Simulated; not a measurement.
```yaml
crystal:
  periodic: [false, false, false]
  atoms:
    - {symbol: N, position_ang: [0.613144, 1.215423, 0.390995]}
    - {symbol: C, position_ang: [-0.647094, 0.353519, -0.647592]}
    - {symbol: B, position_ang: [0.984707, -0.584488, -0.396377]}
    - {symbol: C, position_ang: [-0.723056, -1.244342, 0.328312]}
    - {symbol: H, position_ang: [0.346258, 1.394668, 1.623461]}
    - {symbol: h, position_ang: [1.171843, 2.218235, -0.136189]}
    - {symbol: H, position_ang: [-1.515149, 1.033199, -1.426774]}
    - {symbol: H, position_ang: [2.249404, -0.981834, -1.062550]}
    - {symbol: H, position_ang: [-1.308255, -2.282445, -0.322998]}
    - {symbol: H, position_ang: [-1.067800, -1.185937, 1.653212]}
basis:
  gaussian: {orbitals: def2-TZVP}
hamiltonian: {xc: {name: B2PLYP}}
output: {forces: true}
```

```sh
$ dft run in.yaml --threads 2 --pin off --events-out ev --progress --plain --max-ram 4352MiB
```

It prints (some lines left out):

```
Error: YAML parse error: error: line 9 column 16: `h` is not an element symbol (H … Og, case-exact)
 7 |     - {symbol: C, position_ang: [-0.723056, -1.244342, 0.328312]}
 8 |     - {symbol: H, position_ang: [0.346258, 1.394668, 1.623461]}
 9 |     - {symbol: h, position_ang: [1.171843, 2.218235, -0.136189]}
10 |     - {symbol: H, position_ang: [-1.515149, 1.033199, -1.426774]}
11 |     - {symbol: H, position_ang: [2.249404, -0.981834, -1.062550]}
```

In this input an element symbol is wrong. The input was rejected before any iteration.
